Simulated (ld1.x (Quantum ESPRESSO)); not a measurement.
**PBE TM dataset for Ti (Z = 22), scalar-relativistic all-electron reference.**

| Item | Value |
| --- | --- |
| Element | titanium |
| Generator | ld1.x (Quantum ESPRESSO) 7.5 |
| Type | norm-conserving Troullier–Martins (Kleinman–Bylander form) |
| Functional | PBE |
| Relativity | scalar-relativistic |
| Frozen core | [Ar] |
| Valence charge | 4 |
| Reference configuration | 3d2 4s1.75 4p0.25 |
| Partial waves | 4s (bound): rc 2.25 bohr; 4p (bound): rc 3.85 bohr; 3d (bound): rc 1.15 bohr |
| Local potential | all-electron potential smoothed inside 1.55 bohr (lloc = -1) |
| Core correction | Bessel-smoothed model core, default radius (core density twice the valence density) |

Results:

* Cutoffs needed: 120 Ry and 140 Ry (the cutoffs (Ry, on a coarse ladder) from which the occupation-weighted sum of valence levels, in a spherical-Bessel basis at the reference potential, stays within 10 and 1 mRy of its value at 400 Ry)
* Ghost test: ghost state, extra bound levels that the all-electron valence spectrum of the same l lacks: s at -44.6 eV; a true bound ghost makes a file unfit for plane-wave use (spherical-Bessel basis up to 400 Ry, 20 bohr box)
* Largest excitation error: -474 meV (all-electron minus pseudo) for 3d1 4s0 4p0, out of 7 test configurations

Generation and tests took about 1.2 s on one core of a shared server CPU.
